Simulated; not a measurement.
`CC([SiH3])BF` + dimethylamine → `CN(C)BF` + `CC[SiH3]` at 400 K and 1 bar (ligand exchange at a B–C bond).

Calculated with an electronic-structure code (gas phase, PBE0-D4/def2-TZVP geometries, no zero-point term in ΔE). CCSD(T)/CBS is the MP2 limit (def2-TZVPP, def2-QZVPP) plus CCSD(T) − MP2 in def2-TZVPP, frozen cores. One conformer a species, not always the lowest.

```tsv
species	CCSD(T)/CBS energy (Eh)	H − E (kJ/mol)	S (J/(mol·K))
`CC([SiH3])BF`	-494.64125	286.8	393.6
`CNC`	-135.00321	264.6	293.2
`CN(C)BF`	-259.69840	290.1	348.9
`CC[SiH3]`	-369.99568	262.4	326.3
```

H − E and S are ideal-gas, rigid-rotor, harmonic terms from PBE0-D4/def2-TZVP, for one conformer and one mirror image of each species. 1 Eh = 2625.50 kJ/mol, R = 8.31446 J/(mol·K).

Problem. By hand: ΔE, ΔH, ΔS and ΔG.

Solution. ΔE = (-259.69840) + (-369.99568) − (-494.64125) − (-135.00321) = -0.04962 Eh = -130.3 kJ/mol. Δ(H − E) = 290.1 + 262.4 − 286.8 − 264.6 = 1.1, so ΔH = -129.2 kJ/mol. ΔS = 348.9 + 326.3 − 393.6 − 293.2 = -11.6 J/(mol·K). ΔG = -129.2 − 400 × (-11.6)/1000 = -124.6 kJ/mol.

Problem. By hand: the equilibrium constant, and the temperature at which ΔG would vanish if ΔH and ΔS stayed fixed.

Solution. log₁₀ K = −ΔG/(RT ln 10) = 16.3. ΔG = 0 at ΔH/ΔS = 11138 K, far beyond where these terms or the molecules hold.

The number of gas molecules stays the same, so ΔS is small and ΔH decides. A doubt of 5 kJ/mol in ΔE shifts log₁₀ K by 0.7 here. Other conformers and mirror images would add mixing entropy, several J/(mol·K) or more a flexible species. These are equilibria of isolated gas molecules and say nothing of rates. Largest T1 diagnostic: 0.012 (customary marks: 0.02 for closed shells, 0.045 for open ones).

Wall-clock times of runs on species here (10 to 13 atoms): PBE0-D4/def2-TZVPP single point (4 runs), 1.5 to 3.2 s each; PBE0-D4/def2-TZVP relaxation (4 runs), 10 to 30 s each; MP2/def2-QZVPP single point (4 runs), 12 to 27 s each; CCSD(T)/def2-TZVPP single point (4 runs), 26 to 86 s each; PBE0-D4/def2-TZVP vibrational analysis (4 runs), 67 s to 2.5 min each. They ran on 2 to 4 threads of Intel Xeon 6975P-C (where recorded). Some hosts were shared with other jobs. The program was a development build.
